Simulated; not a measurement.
Reactions of CH3AlClNS (`N=[CH][Al]([SH])[Cl]`).

Computed with an electronic-structure code on PBE0-D4/def2-TZVP structures; ΔE is electronic, products minus reactants. CBS: MP2 limit from def2 TZ/QZ plus the TZ coupled-cluster correction, frozen cores. This one scheme is used for every species. DFT in def2-TZVPP. Elements past krypton have def2 core potentials. For Br, Ga, I, Nb outer-core shells are correlated without core-valence functions, which leaves a few kJ/mol of doubt a bond. Scalar relativity is left out up to krypton. One conformer a species, not always the lowest.

```
                                                                                                 reaction  ωB97M-V (kJ/mol)  PBE-D4 (kJ/mol)  CCSD/CBS(def2) (kJ/mol)
                    `N=[CH][Al]([SH])[Cl]` + `[NH2][GaH][Br]` → `[SH][Al]([Cl])[Br]` + `N=[CH][GaH][NH2]`               -12              -10                      -18
                                            `N=[CH][Al]([SH])[Cl]` + `OI` → `[OH][Al]([SH])[Cl]` + `N=CI`              -254             -245                     -260
`N=[CH][Al]([SH])[Cl]` + `[CH3][Nb](=[NH])([F])[F]` → `N=[CH][Al]([F])[SH]` + `[CH3][Nb](=[NH])([F])[Cl]`               -18              -13                      -27
                                              `N=[CH][Al]([SH])[Cl]` + HCl → `[SH][Al]([Cl])[Cl]` + `C=N`              -166             -155                     -170
                                               `N=[CH][Al]([SH])[Cl]` + H–F → `N=[CH][Al]([F])[SH]` + HCl               -28              -22                      -27
                                     `N=[CH][Al]([SH])[Cl]` + `CC(C)F` → `[F][Al]([SH])[Cl]` + `CC(C)C=N`              -226             -215                     -238
                                              `N=[CH][Al]([SH])[Cl]` + H₂O → `[OH][Al]([SH])[Cl]` + `C=N`              -143             -130                     -146
                                         `N=[CH][Al]([SH])[Cl]` + `CON` → `[NH2][Al]([SH])[Cl]` + `COC=N`              -328             -313                     -333
                    `N=[CH][Al]([SH])[Cl]` + `B[Si](O)(F)Cl` → `[BH2][Al]([SH])[CH]=N` + `O[Si](F)(Cl)Cl`                78               78                       79
```

Give the CCSD(T)/CBS values in the same order. (Best estimate.)

The calculation gave: -18, -257, -28, -167, -25, -237, -142, -330, 79 kJ/mol.

Largest T1 diagnostic: 0.020, for `[CH3][Nb](=[NH])([F])[F]`.

Wall times of runs on species here (2 to 14 atoms): PBE-D4/def2-TZVPP single point (24 runs), 0.2 to 4.8 s each on 2 to 4 threads; B97M-V/def2-TZVPP single point (22 runs), 0.45 to 19 s each on 2 to 4 threads; PBE0-D4/def2-TZVP relaxation (24 runs), 0.65 s to 3.1 min each on 2 to 4 threads, plus one NVIDIA H100 GPU for one of the runs; PBE0-D4/def2-TZVP vibrational analysis (22 runs), 0.8 s to 3.8 min each on 2 to 4 threads, plus one NVIDIA H100 GPU for one of the runs. They ran on various AMD EPYC, Arm Neoverse and Intel Xeon processors (where recorded). Some hosts and some GPUs were shared with other jobs. The program was a development build.
